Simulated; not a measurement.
Gas-phase electronic energies from the program, PBE0-D4/def2-TZVP geometries. CBS: MP2 limit from def2 TZ/QZ plus the TZ coupled-cluster correction, frozen cores. This one scheme is used for every species. Functionals use def2-TZVPP. One conformer a species, not always the lowest.

`C=C[SiH2]BC` + `NBF` → `C=C[SiH2]BF` + `CBN`  (redistribution)

`C=C[SiH2]BC`:

```xyz
14

C    -1.536    0.221    2.102
C    -0.415    0.510    1.446
Si    0.692   -0.774    0.668
B     0.896   -0.599   -1.333
C     0.372    0.601   -2.164
H    -1.864   -0.805    2.246
H    -2.175    0.991    2.526
H    -0.147    1.561    1.341
H     2.073   -0.649    1.235
H     0.174   -2.121    1.051
H     1.424   -1.509   -1.915
H    -0.609    0.237   -2.521
H     0.946    0.817   -3.069
H     0.169    1.521   -1.614
```

`NBF`:

Z-matrix (Å, degrees):
```
N
B 1 1.389
H 1 1.006 2 122.9
H 1 1.004 2 122.4 3 -180.0
F 2 1.337 1 119.2 3 0.0
H 2 1.196 1 121.8 3 -180.0
```

`C=C[SiH2]BF`:

Z-matrix (Å, degrees):
```
Si
C 1 1.863
B 1 2.035 2 115.9
H 1 1.494 2 110.1 3 122.1
H 1 1.494 2 110.1 3 -122.0
C 2 1.331 1 124.3 3 0.6
H 2 1.090 1 117.9 3 -179.4
F 3 1.324 1 122.5 2 -0.6
H 3 1.204 1 121.8 2 179.5
H 6 1.087 2 121.8 1 180.0
H 6 1.085 2 122.2 1 -0.0
```

`CBN`:

Cartesian coordinates in Å:
```
C -0.797 0.350 0.792
B 0.064 -0.564 -0.148
N 1.052 -0.043 -0.979
H -0.683 0.037 1.835
H -1.862 0.232 0.566
H -0.554 1.415 0.730
H -0.103 -1.754 -0.180
H 1.614 -0.611 -1.589
H 1.270 0.938 -1.027
```

Q: Is it downhill or uphill in electronic energy at CCSD(T)/CBS, and by how much? (An estimate is asked.)

A: Computed: Nearly level: ΔE = +0.6 kcal/mol.

Q: What do these levels give: BHLYP-D4, r2SCAN0, CAM-B3LYP, RPA@PBE/def2-TZVPP, CCSD(T)/def2-SVP, MP2/CBS(def2)? (An estimate is asked.)

A: The calculation gave: BHLYP-D4 1.2, r2SCAN0 1.4, CAM-B3LYP 0.3, RPA@PBE/def2-TZVPP -0.6, CCSD(T)/def2-SVP -0.4, MP2/CBS(def2) 1.0 kcal/mol.

Largest T1 diagnostic among the species: 0.014.

From BLYP to BHLYP (50 % exact exchange), in def2-TZVPP and without D4, ΔE moves by +1.0 kcal/mol. Leaving LDA and LC-ωPBE aside and taking each functional with its dispersion term where it has one, the values, not all of them listed here, spread over 1.6 kcal/mol, from BLYP-D4 to B97M-V.

Wall-clock times of runs on species here (6 to 14 atoms): BLYP-D4/def2-TZVPP single point (4 runs), 0.4 to 2.7 s each; BHLYP-D4/def2-TZVPP single point (4 runs), 0.45 to 3.9 s each; CCSD(T)/def2-SVP single point (4 runs), 0.3 to 8 s each; B97M-V/def2-TZVPP single point (4 runs), 1.1 to 12 s each; PBE0-D4/def2-TZVP relaxation (4 runs), 3 to 31 s each; PBE0-D4/def2-TZVP vibrational analysis (4 runs), 11 s to 3.9 min each. They ran on 2 to 4 threads of Arm Neoverse V1 or Arm Neoverse V2 (where recorded). Some hosts were shared with other jobs. The program was a development build.
